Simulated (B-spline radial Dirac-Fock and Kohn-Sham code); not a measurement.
## Lr 7p3/2: cross section and angular parameters

System: atomic lawrencium, [Rn] 5f14 7s2 7p1; threshold 3.03 eV (orbital energy of the model). Level of theory: Dirac-Hartree-Slater photoionisation with a Latter tail; cross sections with all multipoles, angular parameters from the dipole term and its interference with E2; a radial finite-basis atomic code.

For linearly polarised light dσ/dΩ = σ/(4π) [1 + β P₂(cos θ) + (δ + γ cos²θ) sin θ cos φ], with θ from the polarisation vector and φ the angle between the beam and the projection of the electron momentum on the plane normal to the polarisation.

| hν (eV) | σ (kb) | β | γ | δ |
| --- | --- | --- | --- | --- |
| 51.1 | 11.3 | 1.628 | 0.234 | -0.013 |
| 55.9 | 8.79 | 1.499 | 0.259 | -0.016 |
| 59 | 7.59 | 1.412 | 0.272 | -0.018 |
| 65.7 | 5.73 | 1.219 | 0.289 | -0.021 |
| 72.1 | 4.55 | 1.038 | 0.295 | -0.023 |
| 76 | 4.01 | 0.932 | 0.294 | -0.024 |
| 176 | 0.852 | -0.336 | 0.014 | 0.013 |
| 177 | 0.845 | -0.338 | 0.012 | 0.013 |
| 179 | 0.831 | -0.343 | 0.008 | 0.014 |
| 188 | 0.775 | -0.357 | -0.009 | 0.018 |
| 200 | 0.711 | -0.364 | -0.029 | 0.023 |
| 231 | 0.586 | -0.342 | -0.060 | 0.033 |
| 236 | 0.570 | -0.335 | -0.063 | 0.034 |
| 285 | 0.447 | -0.236 | -0.068 | 0.044 |
| 291 | 0.435 | -0.221 | -0.066 | 0.044 |
| 300 | 0.419 | -0.199 | -0.063 | 0.046 |
| 304 | ? | ? | ? | ? |
| 400 | 0.292 | 0.042 | 0.003 | 0.051 |
| 600 | 0.174 | 0.412 | 0.157 | 0.043 |
| 977 | 0.0902 | 0.815 | 0.323 | 0.022 |
| 1190 | 0.0680 | 0.955 | 0.357 | 0.013 |
| 1486.9 | 0.0487 | 1.098 | 0.362 | 0.003 |
| 2000 | 0.0305 | 1.262 | 0.313 | -0.007 |
| 2560 | 0.0202 | 1.377 | 0.230 | -0.011 |
| 2900 | 0.0163 | 1.430 | 0.180 | -0.011 |
| 2984.4 | 0.0155 | 1.441 | 0.168 | -0.011 |
| 4000 | 0.00920 | 1.546 | 0.048 | -0.007 |
| 7240 | 0.00295 | 1.699 | -0.036 | 0.014 |
| 13500 | 0.000778 | 1.782 | 0.386 | 0.040 |

**Question.** Give the values at 304 eV.

**Answer.** σ = 0.412 kb, β = -0.189, γ = -0.061, δ = 0.046.

Values without a named source are computed, but for edge energies of neutral atoms, which are taken from tables.
